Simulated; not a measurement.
Initial-state core-level shifts of the americium ion Am+ when its valence configuration changes from [Rn] 5f7 7s1. All-electron calculation, scalar-relativistic Kohn-Sham, PBE, spin-polarised, spherical densities, point nucleus; open shells are filled with parallel spins first (spin-orbit coupling, left out, can overturn this in heavy ions). Program: a radial shooting solver on a logarithmic mesh with Libxc functionals. Shifts are changes of the shell-averaged eigenvalues in eV (positive: less bound).

valence	4s	5s	5p	6p
5f7.5 7s0.5	+2.581	+2.575	+2.543	+1.633
5f6 6d1 7s1	-5.142	-5.074	-4.975	-2.513
5f6 7s1 7p1	-7.981	-7.919	-7.830	-5.314
5f6.5 7s1 7p0.5	-3.883	-3.862	-3.823	-2.652
5f7 6d1	+1.051	+1.063	+1.072	+1.120
5f8	+4.676	+4.677	+4.622	+3.012
5f6 7s2	-6.603	-6.546	-6.460	-4.046
5f6.5 7s1.5	-3.178	-3.159	-3.122	-2.002
5f5.5 7s2 7p0.5	-10.972	-10.852	-10.705	-6.796

Run times: 10 timed runs behind this needed 0.5 to 0.56 s of wall time each (median 0.53 s), on one thread (processor not recorded).
